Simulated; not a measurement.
Ne2+, configuration [He] 2s2 2p4.

All-electron calculation, non-relativistic Kohn-Sham, exchange-only B88, spin-polarised, spherical densities, point nucleus; open shells are filled with parallel spins first. Program: a radial shooting solver on a logarithmic mesh with Libxc functionals.

Energy parts (hartree):
| part | energy |
|---|---|
| total | -126.34988 |
| kinetic | 126.34988 |
| electron-nucleus | -292.86591 |
| Hartree | 51.18573 |
| exchange | -11.01957 |

Orbitals (lengths in bohr, moments of r in powers of bohr; r(90%) holds 90 % of the orbital's charge):
| orbital | occ. | eigenvalue (hartree) | <r> | r(90%) |
|---|---|---|---|---|
| 1s up | 1 | -32.36220 | 0.1583 | 0.283 |
| 1s down | 1 | -32.28161 | 0.1579 | 0.282 |
| 2s up | 1 | -2.89779 | 0.8256 | 1.30 |
| 2s down | 1 | -2.70862 | 0.8417 | 1.33 |
| 2p up | 3 | -2.05618 | 0.8017 | 1.35 |
| 2p down | 1 | -1.85807 | 0.8310 | 1.41 |

The highest occupied level is 2p down at -50.561 eV. The spin density at the nucleus is -0.0897 e/bohr^3 (1s -0.9994, 2s 0.9097), a Fermi contact field of -4.7 T. The density falls to 0.001 e/bohr^3 at r = 2.38 bohr. The electron density at the nucleus is 627.9 e/bohr^3. For comparison, the ionisation energy in NIST's Atomic Spectra Database is 63.423 eV (measured). In exact Kohn-Sham theory the highest level is minus the ionisation energy, but local and semilocal functionals leave it too shallow, through self-interaction and a potential that decays too fast; potentials with the right tail come closer. Spin moment in Bohr magnetons: 2. Virial ratio -V/T = 2.00000. Summed over all electrons, <r^2> = 5.048 bohr^2, which gives a Langevin (diamagnetic) susceptibility term of -4 x 10^-6 cm^3/mol.

Timing: the calculation behind this needed 0.07 s (wall time) on one thread (processor not recorded).
